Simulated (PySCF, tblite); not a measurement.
Isomers of [C7H16P]+ (charge +1), one GFN2-xTB conformer each. Single-point energies are computed at PBE0/pcSseg-1 (PySCF, gas phase, no added dispersion term), electronic only.

```json
{"SMILES": "CC(C)[C@@H]1C[PH2+][C@@H]1C", "GFN2-xTB relative energy (kJ/mol)": "32.5"}
{"SMILES": "CC(C)(C)C[PH+]1CC1", "GFN2-xTB relative energy (kJ/mol)": "63.5"}
{"SMILES": "CC(C)[P@@H+](C)C1CC1", "GFN2-xTB relative energy (kJ/mol)": "0.0"}
```

Conformers: `[CH3:1][CH:2]([CH3:3])[C@@H:4]1[CH2:5][PH2+:6][C@@H:7]1[CH3:8]` (charge +1) with C1–C2–C4–C5 47°, C2–C4–C5–P6 -102°, C4–C5–P6–C7 -17°, C5–P6–C7–C8 145°, C2–C4–C7–P6 101°; `[CH3:1][C:2]([CH3:3])([CH3:4])[CH2:5][PH+:6]1[CH2:7][CH2:8]1` (charge +1) with C2–C5–P6–C7 94°; `[CH3:1][CH:2]([CH3:3])[P@@H+:4]([CH3:5])[CH:6]1[CH2:7][CH2:8]1` (charge +1) with C1–C2–P4–C5 179°, C2–P4–C6–C7 92°.

**Question.** What does PBE0/pcSseg-1 give for the same structures?

**Answer.** 
```tsv
SMILES	PBE0/pcSseg-1 E (Eh)	PBE0/pcSseg-1 (kJ/mol)	GFN2-xTB (kJ/mol)	point group
CC(C)[P@@H+](C)C1CC1	-616.96082	0.0	0.0	C1
CC(C)[C@@H]1C[PH2+][C@@H]1C	-616.93742	61.4	32.5	C1
CC(C)(C)C[PH+]1CC1	-616.93419	69.9	63.5	C1
```

Both levels put the same isomer lowest; measured from each level's own lowest isomer, the values differ by up to 28.9 kJ/mol (CC(C)[C@@H]1C[PH2+][C@@H]1C: 32.5 against 61.4). As drawn, the highest has a quaternary carbon, which the lowest lacks. Neighbours under 21 kJ/mol apart (CC(C)[C@@H]1C[PH2+][C@@H]1C and CC(C)(C)C[PH+]1CC1) can change places with a better method, another conformer or zero-point energy.

**Question.** Which frontier levels and rotational constants go with these structures?

**Answer.** 
```json
{"SMILES": "CC(C)[P@@H+](C)C1CC1", "HOMO (eV, PBE0/pcSseg-1)": "-13.01", "LUMO (eV)": "-3.63", "A, B, C (MHz)": "2493, 1214, 883.4"}
{"SMILES": "CC(C)[C@@H]1C[PH2+][C@@H]1C", "HOMO (eV, PBE0/pcSseg-1)": "-13.02", "LUMO (eV)": "-5.38", "A, B, C (MHz)": "2313, 1320, 1129"}
{"SMILES": "CC(C)(C)C[PH+]1CC1", "HOMO (eV, PBE0/pcSseg-1)": "-13.15", "LUMO (eV)": "-5.02", "A, B, C (MHz)": "3338, 936.5, 918.1"}
```

**Question.** What happens when harmonic zero-point energies from GFN2-xTB frequencies are added?

**Answer.** 
```tsv
SMILES	ZPE (kJ/mol)	electronic (kJ/mol)	with ZPE (kJ/mol)
CC(C)[P@@H+](C)C1CC1	550.1	0.0	0.0
CC(C)[C@@H]1C[PH2+][C@@H]1C	553.7	61.4	65.0
CC(C)(C)C[PH+]1CC1	550.6	69.9	70.4
```

The zero-point energies span 3.6 kJ/mol. The order is unchanged.

Time and hardware: 3 of the runs behind this (PBE0/pcSseg-1 NMR shielding; inputs of 24 atoms) took 51 s to 3.4 min of wall time each, on one thread (processor not recorded).
